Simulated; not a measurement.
Task: Charge is removed step by step from the 3d5/2 level of Ge8+, starting from [Ar] 3d(3/2: 4, 5/2: 2). Method: Dirac Kohn-Sham, BLYP, spin-unpolarised, spherical densities, point nucleus; computed with a radial shooting solver on a logarithmic mesh with Libxc functionals. At the starting occupation the eigenvalue is -195.54 eV. Estimate the energy to remove one whole electron from this level, the eigenvalue at the end, and how far E(n) bends from a straight line.

Result: Delta-SCF 212.58 eV; final eigenvalue -229.93 eV; the deviation from the straight line is -4.299 eV at 0.5 electron removed, the largest on the grid computed. Slater's transition state (half an electron removed) gives 212.50 eV. Integrating minus the eigenvalue over the occupation (Janak's theorem) gives 212.58 eV. The mean slope of the eigenvalue, de/dn, is 34.4 eV per electron. Ionisation energy of Ge8+ in the NIST Atomic Spectra Database: 213 eV (theoretical).

Beside tabulated values, note that spin-unpolarised runs miss the spin-polarisation part of the exchange energy of open shells.

Run times: 5 timed runs behind this took 0.07 to 0.08 s of wall time each (median 0.07 s), on one thread (processor not recorded).
